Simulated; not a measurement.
Consider the formal exchange of groups at the Al–C bond: `[CH3][Al]([SiH3])[SiH3]` + `BO` → `O[BH][Al]([SiH3])[SiH3]` + CH₄.

Isolated molecules relaxed with PBE0-D4/def2-TZVP; ΔE leaves out vibrations. CBS: MP2 limit from def2 TZ/QZ plus the TZ coupled-cluster correction, frozen cores. This one scheme is used for every species. Functionals use def2-TZVPP. B3LYP here is the variant with VWN-RPA as its local correlation; programs differ in this. One conformer a species, not always the lowest.

```csv
level,ΔE (kcal/mol),difference from CCSD(T)/CBS
PBE-D4,4.1,-2.4
B3LYP-D4,6.1,-0.4
ωB97X-V,6.3,-0.2
ωB97M-V,7.3,0.8
B2PLYP,6.7,0.2
PBE,4.0,-2.5
r2SCAN,5.8,-0.7
PBE0,4.9,-1.6
HF/def2-TZVPP,7.4,0.9
MP2/def2-TZVPP,7.9,1.4
CCSD/def2-TZVPP,6.5,0.0
HF/def2-QZVPP,7.6,1.1
MP2/def2-QZVPP,8.1,1.6
HF/CBS(def2),7.6,1.1
MP2/CBS(def2),8.2,1.7
CCSD/CBS(def2),6.7,0.2
CCSD(T)/CBS,6.5,0
```

Largest T1 diagnostic among the species: 0.015.

From PBE to PBE0 (25 % exact exchange), in def2-TZVPP and without D4, ΔE moves by +0.9 kcal/mol.

CCSD(T)/CBS has its own doubt, a few kJ/mol and more with outer-core shells, so smaller differences from it don't rank the levels.

Wall-clock times of runs on species here: MP2/def2-QZVPP single point (2 runs), 9 to 36 s each. They ran on 4 threads of Arm Neoverse V1 (where recorded). Some shared hosts; development build.
